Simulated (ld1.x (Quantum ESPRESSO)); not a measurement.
The numbers below are computed, except where a source is named.
Pseudopotentials across the periodic table

Generated with ld1.x 7.5 (TM, RRKJ, ultrasoft, PAW), atompaw 4.2 or ONCVPSP 4.0.1. The cutoff is in Ry: for ld1.x and atompaw files where the sum of valence levels is converged to 10 mRy in a Bessel basis, for ONCV files where the hardest occupied wave has 1 mHa per electron of residual kinetic energy. The error is the largest all-electron minus pseudo excitation energy over each file’s own test configurations (ionisations up to +4, promotions, holes and added fractions of an electron), all of which were solved. The labels leave out finer settings (local radius, basis sizes, second energies), which also bear on the numbers. Spin-polarised tests are not counted. The rows are a selection from randomly drawn settings: files with unsolved tests, undetermined cutoffs or missed reference levels are left out.

A true bound ghost makes a file unfit for plane-wave use even where its test errors are small: the radial tests pick states by their node count and pass the ghost by.

```csv
element,potential,cutoff (Ry),largest error (meV),bound ghosts
Cl,"TM, BLYP, scalar-relativistic, rc 1.10/1.55/1.65 (spd), local p, core correction yes, reference 3s2 3p5",60,+199,none
Co,"RRKJ, PBEsol, non-relativistic, rc 2.25/2.90/1.70 (spd), local s, core correction no, reference 3d7 4s2 4p0",70,-158,none
Pt,"RRKJ, LDA (PZ), scalar-relativistic, rc 1.50/1.65/2.20 (spd), local s, core correction yes, reference 5s2 5p6 5d7 6s0 6p0",70,+2709,none
Po,"TM, PBE, scalar-relativistic, rc 1.65/2.20/1.35 (spd), local p, core correction yes, reference 5d10 6s2 6p4",80,-252,none
```

Q: Fill in the row for Mg: ultrasoft, PBE, scalar-relativistic, rc 2.30/3.40 (sp), local smoothed, core correction yes, reference 3s2 3p0.

A: cutoff 6 Ry, largest error +9.6 meV, bound ghosts: none.

Q: Fill in the row for Po: TM, BLYP, scalar-relativistic, rc 1.88/1.54/1.88 (spd), local s, core correction yes, reference 6s2 6p3.5.

A: cutoff 110 Ry, largest error -443 meV, bound ghosts: p, d.

Q: Fill in the row for Os: PAW, PBE, scalar-relativistic, rc 2.25/4.10/2.00 (spd), local smoothed, core correction yes, reference 5d6 6s1.75 6p0.25.

A: cutoff 25 Ry, largest error -133 meV, bound ghosts: none.

Cost: 7 timed runs behind this took 1.2 to 3.5 s of wall time each (median 2.1 s), on one thread (processor not recorded).
